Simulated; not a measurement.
Consider the cleavage of the B–Sb bond: `[BH2][SbH][TeH]` + `[NH2][AlH][Cl]` → `B[NH][AlH][Cl]` + `[SbH2][TeH]`.

Gas-phase electronic energies from the program, PBE0-D4/def2-TZVP geometries. CBS: MP2 limit from def2 TZ/QZ plus the TZ coupled-cluster correction, frozen cores. Functionals use def2-TZVPP. def2 core potentials past Kr. For Sb, Te outer-core shells are correlated without core-valence functions, which leaves a few kJ/mol of doubt a bond. One conformer a species, not always the lowest. Close contacts that the SMILES don't draw, and that count in the energies: H···Al 1.99 Å in `B[NH][AlH][Cl]`.

`[BH2][SbH][TeH]`:

Z-matrix (Å, degrees):
```
B
Sb 1 2.207
H 1 1.194 2 119.5
H 1 1.192 2 119.6 3 -173.6
Te 2 2.750 1 95.9 3 -140.0
H 2 1.706 1 95.0 3 -41.8
H 5 1.658 2 91.5 1 -148.2
```

`[NH2][AlH][Cl]`:

```xyz
6

N     0.482   -0.722    0.477
Al   -0.496    0.466   -0.368
Cl    0.414    2.288   -0.876
H     0.150   -1.627    0.768
H     1.447   -0.596    0.737
H    -1.997    0.192   -0.738
```

`B[NH][AlH][Cl]`:

Cartesian coordinates in Å:
```
B -0.728 0.824 0.445
N 0.241 0.813 -0.527
Al 0.676 -0.902 -0.139
Cl -0.173 -2.429 -1.308
H -0.753 -0.257 1.084
H -1.520 1.652 0.768
H 0.417 1.567 -1.167
H 1.840 -1.268 0.844
```

`[SbH2][TeH]`:

Z-matrix (Å, degrees):
```
Sb
Te 1 2.765
H 1 1.709 2 94.9
H 1 1.709 2 94.8 3 -91.4
H 2 1.657 1 94.2 3 45.9
```

**Question.** Is it downhill or uphill in electronic energy at CCSD(T)/CBS, and by how much? (An estimate is asked.)

**Answer.** The program gave: Downhill: ΔE = -1.07 eV.

**Question.** What do these levels give: revPBE-D4, r2SCANh-D4, BHLYP, MP2/def2-SVP, SCS-MP2/def2-TZVPP, MP2/CBS(def2)? (Estimate.)

**Answer.** The program gave: revPBE-D4 -1.14, r2SCANh-D4 -1.18, BHLYP -1.12, MP2/def2-SVP -1.37, SCS-MP2/def2-TZVPP -1.07, MP2/CBS(def2) -1.03 eV.

Largest T1 diagnostic among the species: 0.013.

In def2-TZVPP, CCSD(T) changes the Hartree–Fock value by −0.11 eV (the triples alone add −0.02 eV) and MP2 changes it by −0.06 eV. Leaving LDA and LC-ωPBE aside and taking each functional with its dispersion term where it has one, the values, not all of them listed here, spread over 0.12 eV, from B97M-V to BHLYP-D4. LDA lies −0.18 eV from PBE without D4.

Wall times of runs on species here (5 to 8 atoms): CCSD(T)/def2-SVP single point (4 runs), 0.5 to 7 s each; LC-wPBE/def2-TZVPP single point (3 runs), 1.6 to 2.9 s each; PBE0-D4/def2-TZVPP single point (4 runs), 1.1 to 3.2 s each; r2SCANh-D4/def2-TZVPP single point (4 runs), 2.9 to 6 s each; CCSD(T)/def2-TZVPP single point (4 runs), 6 s to 2.6 min each; PBE0-D4/def2-TZVP vibrational analysis (4 runs), 23 s to 2 min each. They ran on 2 threads of Arm Neoverse V2 or Intel Xeon 6975P-C (where recorded). Some hosts were shared, and the program was a development build.
